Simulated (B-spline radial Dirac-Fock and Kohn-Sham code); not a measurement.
**Form factor and incoherent scattering function of Pa⁵⁷⁺**

System: the Pa⁵⁷⁺ ion, [Ar] 3d10 4s2 4p4.

The run's input, task.json:

```json
{"items": [{
  "Z": 91,
  "q": 57,
  "cfg": [[1, 0, 2], [2, 0, 2], [2, 1, 6], [3, 0, 2], [3, 1, 6], [3, 2, 10], [4, 0, 2], [4, 1, 4]],
  "A": 231,
  "rrms": 5.6995,
  "do": ["scatter"],
  "s": [0.0, 0.05, 0.1, 0.15, 0.2, 0.25, 0.3, 0.35, 0.4, 0.45, 0.5, 0.6, 0.7, 0.8, 0.9, 1.0, 1.1, 1.2, 1.4, 1.6, 1.8, 2.0, 2.5, 3.0, 3.5, 4.0, 5.0, 6.0],
  "pz": [0, 0.1, 0.2, 0.3, 0.4, 0.5, 0.6, 0.8, 1.0, 1.2, 1.4, 1.6, 1.8, 2.0, 2.5, 3.0, 4.0, 5.0, 7.0, 10.0, 15.0, 20.0, 30.0, 40.0, 60.0, 100.0],
  "hv_scatter": [1000, 2000, 10000, 20000, 30000, 100000, 200000, 1000000]
}]}
```

Launch: `python xray_run.py task.json out`

Model: Dirac-Fock densities. Program: an atomic code on a B-spline grid. f₀ is the Fourier transform of the spherical electron density, S the Waller-Hartree incoherent function, and s = sin θ/λ. The electron scattering factor follows from the Mott-Bethe formula f_e = 0.023934 Å⁻¹·(Z − f₀)/s².

```csv
s (Å⁻¹),f₀,S,f_e (Å)
0,34.000,0.000,–
0.05,33.980,0.020,545.884
0.1,33.921,0.081,136.612
0.15,33.823,0.181,60.821
0.2,33.687,0.319,34.293
0.25,33.514,0.495,22.014
0.3,33.304,0.705,15.343
0.35,33.059,0.947,11.321
0.4,32.780,1.220,8.709
0.45,32.471,1.519,6.918
0.5,32.131,1.842,5.636
0.6,31.370,2.550,3.964
0.7,30.515,3.318,2.954
0.8,29.585,4.124,2.297
0.9,28.599,4.950,1.844
1,27.574,5.779,1.518
1.1,26.528,6.600,1.275
1.2,25.477,7.403,1.089
1.4,23.411,8.940,0.825
1.6,21.458,10.369,0.650
1.8,19.664,11.689,0.527
2,18.045,12.904,0.437
2.5,14.688,15.544,0.292
3,12.064,17.759,0.210
3.5,9.949,19.691,0.158
4,8.274,21.403,0.124
5,6.130,24.234,0.081
6,5.081,26.348,0.057
```

f₀ starts at the number of electrons, 34, and has fallen to half at s ≈ 2.16 Å⁻¹. The sum of ⟨r²⟩ over the electrons is 1.071 bohr². For an ion f_e diverges as s goes to zero, because of the net charge.

Values without a named source are computed, but for edge energies of neutral atoms, which are taken from tables.
